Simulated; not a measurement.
**Molecular dynamics of CaH₂₀Cl₂O₁₀**

Input:

```yaml
crystal:
  lattice:
    - [7.806832, 0.0, 0.0]
    - [0.0, 7.806832, 0.0]
    - [0.0, 0.0, 7.806832]
  atoms:
    - { symbol: O, position: [0.74816634, 0.96564626, 0.71603592] }
    - { symbol: H, position: [0.635186, 0.9002278, 0.7241961] }
    - { symbol: H, position: [0.7644902, 0.9854298, 0.5939515] }
    - { symbol: O, position: [0.17953286, 0.07758153, 0.17968071] }
    - { symbol: H, position: [0.05178616, 0.08392379, 0.19152694] }
    - { symbol: H, position: [0.20305831, 0.04696852, 0.0595085] }
    - { symbol: O, position: [0.9189685, 0.54919402, 0.43651817] }
    - { symbol: H, position: [1.0371952, 0.57415656, 0.39123116] }
    - { symbol: H, position: [0.89373756, 0.6312641, 0.5275043] }
    - { symbol: O, position: [0.54381746, 0.48272105, 0.49749009] }
    - { symbol: H, position: [0.51719813, 0.58151971, 0.57787098] }
    - { symbol: H, position: [0.42917054, 0.44656603, 0.45841811] }
    - { symbol: O, position: [0.82294809, 0.11877012, 0.21239002] }
    - { symbol: H, position: [0.79448181, 0.14685393, 0.08481034] }
    - { symbol: H, position: [0.76425407, 0.01089563, 0.23647168] }
    - { symbol: O, position: [0.35236812, 0.08610614, 0.48031786] }
    - { symbol: H, position: [0.37234887, -0.00651136, 0.5657989] }
    - { symbol: H, position: [0.28137944, 0.02793475, 0.39017053] }
    - { symbol: O, position: [0.62240077, 0.57343724, 0.07247619] }
    - { symbol: H, position: [0.69698962, 0.64142576, -0.00295928] }
    - { symbol: H, position: [0.50398697, 0.61910752, 0.06455874] }
    - { symbol: O, position: [0.46508564, 0.2913687, 0.1950555] }
    - { symbol: H, position: [0.37541263, 0.38481575, 0.18557744] }
    - { symbol: H, position: [0.39692012, 0.19744725, 0.24594566] }
    - { symbol: O, position: [-0.05473943, 0.56080723, 0.99133421] }
    - { symbol: H, position: [0.05288979, 0.59144965, 1.05731626] }
    - { symbol: H, position: [-0.01475926, 0.57102235, 0.87146062] }
    - { symbol: O, position: [0.77223746, 0.22910687, 0.91527288] }
    - { symbol: H, position: [0.68502675, 0.31933246, 0.90490705] }
    - { symbol: H, position: [0.74735036, 0.13663106, 0.82745805] }
    - { symbol: Ca, position: [0.71927134, 0.39663462, 0.28167605] }
    - { symbol: Cl, position: [0.24318964, 0.59597976, 0.23673336] }
    - { symbol: Cl, position: [0.43107962, 0.765892, 0.73477247] }
basis:
  ecutwfc: 420.0
kpoints:
  mp_grid: { grid: [1, 1, 1] }
hamiltonian:
  xc: lda
scf:
  occupations: { method: fermi_dirac, width: 0.02 }
  lower_state_search: "off"
md:
  timestep: 0.5
  n_steps: 300
  ensemble: nvt_langevin
  temperature: 1500.0
  initial_velocities: maxwell_boltzmann
  seed: 180087
  friction: 0.02
```

Command:

```bash
$ dft run input.yaml --threads 1 --pin off --max-ram 3072MiB --backend cpu --events-out ev --progress --plain --runs-dir out
```

It starts from a partly relaxed structure (largest force component 0.88 eV/Å).

Output, in part (step lines):

```
md step     0: t =     0.00 fs  T =  1454.5 K  F+E_penalty+E_count = -9735.33213699 eV  E_kin = 6.204480 eV  (10 SCF iters)
md step     1: t =     0.50 fs  T =  1420.1 K  F+E_penalty+E_count = -9735.16853445 eV  E_kin = 6.057599 eV  (8 SCF iters)
md step     2: t =     1.00 fs  T =  1332.4 K  F+E_penalty+E_count = -9734.73041717 eV  E_kin = 5.683500 eV  (9 SCF iters)
md step     3: t =     1.50 fs  T =  1124.4 K  F+E_penalty+E_count = -9734.19495098 eV  E_kin = 4.796257 eV  (8 SCF iters)
md step     4: t =     2.00 fs  T =  1093.6 K  F+E_penalty+E_count = -9733.76914327 eV  E_kin = 4.664666 eV  (8 SCF iters)
md step     5: t =     2.50 fs  T =  1076.2 K  F+E_penalty+E_count = -9733.59528362 eV  E_kin = 4.590527 eV  (7 SCF iters)
md step     6: t =     3.00 fs  T =  1178.2 K  F+E_penalty+E_count = -9733.67698963 eV  E_kin = 5.025559 eV  (7 SCF iters)
md step     7: t =     3.50 fs  T =  1217.9 K  F+E_penalty+E_count = -9733.83226378 eV  E_kin = 5.195020 eV  (7 SCF iters)
[... lines left out ...]
```

The steps, from the saved trajectory:

```csv
time (fs),T (K),potential energy less start (eV)
0.0,1455,0.000
5.0,1219,1.650
10.0,1208,2.333
15.0,1232,2.840
20.0,1252,3.309
25.0,1369,3.450
30.0,1223,3.704
35.0,1396,3.344
40.0,1461,3.473
45.0,1401,3.403
50.0,1453,2.839
55.0,1730,3.055
60.0,1583,4.237
65.0,1572,4.017
70.0,1320,4.064
75.0,1201,4.004
80.0,1470,3.571
85.0,1328,5.379
90.0,1546,4.058
95.0,1130,5.491
100.0,1527,4.350
105.0,1617,5.197
110.0,1616,5.381
115.0,1634,5.774
120.0,1757,5.392
125.0,1838,5.944
130.0,2013,5.995
135.0,2133,5.639
140.0,1829,6.381
145.0,1825,6.587
150.0,2074,6.555
```

All steps were run. The mean temperature of the second half is 10 % above the set value. A run of 0.15 ps of so small a system gives no equilibrium averages. Limits of this set-up: coarse k mesh.

Mean squared displacements from the first frame to the last, about the centre of mass: O 1.46 Å², H 2.68 Å², Ca 0.32 Å², Cl 0.56 Å².

Last frame:

```xyz
33
Lattice="7.8068 0.0000 0.0000 0.0000 7.8068 0.0000 0.0000 0.0000 7.8068" Properties=species:S:1:pos:R:3
O 6.727 6.694 4.386
H 7.073 5.758 4.591
H 7.602 7.112 4.475
O 0.912 0.384 -0.980
H 1.495 0.020 -1.592
H 0.608 1.154 -1.399
O 7.106 3.855 3.070
H 7.910 3.939 2.429
H 7.297 4.730 3.232
O 5.040 3.237 3.711
H 4.464 3.940 3.301
H 4.372 2.850 4.269
O 6.592 0.348 1.951
H 6.987 0.149 1.065
H 6.250 -0.391 2.385
O 2.569 1.735 4.359
H 2.196 0.785 4.285
H 2.406 2.653 4.655
O 4.919 5.585 1.607
H 4.369 5.714 0.738
H 4.278 5.633 2.428
O 4.014 2.036 1.538
H 3.263 2.428 1.236
H 4.004 1.859 2.509
O -0.133 4.175 8.115
H 0.973 4.595 8.276
H -0.529 4.508 7.351
O 5.970 1.708 7.085
H 4.970 1.929 6.652
H 6.321 1.040 6.476
Ca 5.899 3.084 1.375
Cl 1.659 4.673 1.981
Cl 2.978 6.644 4.999
```

Run time: 9.9 min on 1 thread of Arm Neoverse V1, on a shared host, peak memory 0.44 GiB.
